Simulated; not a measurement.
Consider the redistribution: `[OH][GeH2][C]#C[SiH3]` + `[OH][GeH2][F]` → `[OH][GeH2][GeH2][OH]` + `FC#C[SiH3]`.

Gas-phase electronic energies from the program, PBE0-D4/def2-TZVP geometries. CCSD(T)/CBS is the MP2 limit (def2-TZVPP, def2-QZVPP) plus CCSD(T) − MP2 in def2-TZVPP, frozen cores. For Ge outer-core shells are correlated without core-valence functions, which leaves a few kJ/mol of doubt a bond. Scalar relativity is left out up to krypton. One conformer a species, not always the lowest.

| level | ΔE (eV) |
| --- | --- |
| CCSD/def2-TZVPP | 2.27 |
| MP2/def2-QZVPP | 2.38 |
| SCS-MP2/def2-QZVPP | 2.39 |
| HF/CBS(def2) | 2.41 |

Q: What does CCSD(T)/CBS give? (Estimate.)

A: Computed: +2.24 eV. The listed levels differ from it by 0.03, 0.14, 0.15, 0.17 eV.

Largest T1 diagnostic among the species: 0.013.

From PBE to PBE0 (25 % exact exchange), in def2-TZVPP and without D4, ΔE moves by +0.11 eV.

CCSD(T)/CBS has its own doubt, a few kJ/mol and more with outer-core shells, so smaller differences from it don't rank the levels.

Wall-clock times of runs on species here: CCSD(T)/def2-TZVPP single point (4 runs), 2.6 s to 3.1 min each. They ran on 2 to 4 threads of various AMD EPYC and Arm Neoverse processors, plus one NVIDIA H100 GPU for one of the runs. Shared hosts and GPUs; development build.
